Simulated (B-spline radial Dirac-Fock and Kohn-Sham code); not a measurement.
**Magnetic form factor of the 4d shell of Cf⁵³⁺**

System: the Cf⁵³⁺ ion in the configuration [Kr] 4d9.

The run's input, task.json:

```json
{"items": [{
  "Z": 98,
  "q": 53,
  "cfg": [[1, 0, 2], [2, 0, 2], [2, 1, 6], [3, 0, 2], [3, 1, 6], [3, 2, 10], [4, 0, 2], [4, 1, 6], [4, 2, 9]],
  "A": 251,
  "rrms": 5.8435,
  "do": ["scatter"],
  "s": [0.0, 0.05, 0.1, 0.15, 0.2, 0.25, 0.3, 0.35, 0.4, 0.45, 0.5, 0.6, 0.7, 0.8, 0.9, 1.0, 1.1, 1.2, 1.4, 1.6, 1.8, 2.0, 2.5, 3.0, 3.5, 4.0, 5.0, 6.0],
  "pz": [0, 0.1, 0.14, 0.2, 0.29, 0.42, 0.6, 0.85, 1.2, 1.7, 2.5, 3.6, 5.1, 7.3, 10.0, 15.0, 21.0, 30.0, 44.0, 62.0, 89.0],
  "hv_scatter": [1000, 8047.8, 10000, 17479.3, 30000, 100000, 500000, 1000000]
}]}
```

Command: `python xray_run.py task.json out`

The computed values come from a radial B-spline solver: relativistic Hartree-Fock (Dirac-Fock) wave functions, averaged over the configuration. ⟨j_K⟩ is the integral of the 4d radial density with the spherical Bessel function j_K(4πsr), s = sin θ/λ.

```tsv
s (Å⁻¹)	⟨j0⟩	⟨j2⟩	⟨j4⟩
0	1.0000	0.0000	0.0000
0.05	0.9982	0.0007	0.0000
0.1	0.9930	0.0028	0.0000
0.15	0.9842	0.0063	0.0000
0.2	0.9721	0.0111	0.0000
0.25	0.9568	0.0171	0.0001
0.3	0.9383	0.0244	0.0002
0.35	0.9168	0.0327	0.0004
0.4	0.8926	0.0420	0.0007
0.45	0.8659	0.0522	0.0011
0.5	0.8368	0.0631	0.0016
0.6	0.7726	0.0866	0.0031
0.7	0.7023	0.1113	0.0056
0.8	0.6281	0.1361	0.0090
0.9	0.5521	0.1598	0.0135
1	0.4765	0.1815	0.0193
1.1	0.4031	0.2003	0.0262
1.2	0.3336	0.2154	0.0341
1.4	0.2114	0.2334	0.0527
1.6	0.1165	0.2341	0.0730
```

Radial moments of the shell: ⟨r²⟩ = 0.09565, ⟨r⁴⟩ = 0.01339, ⟨r⁶⟩ = 0.002465 in powers of bohr.
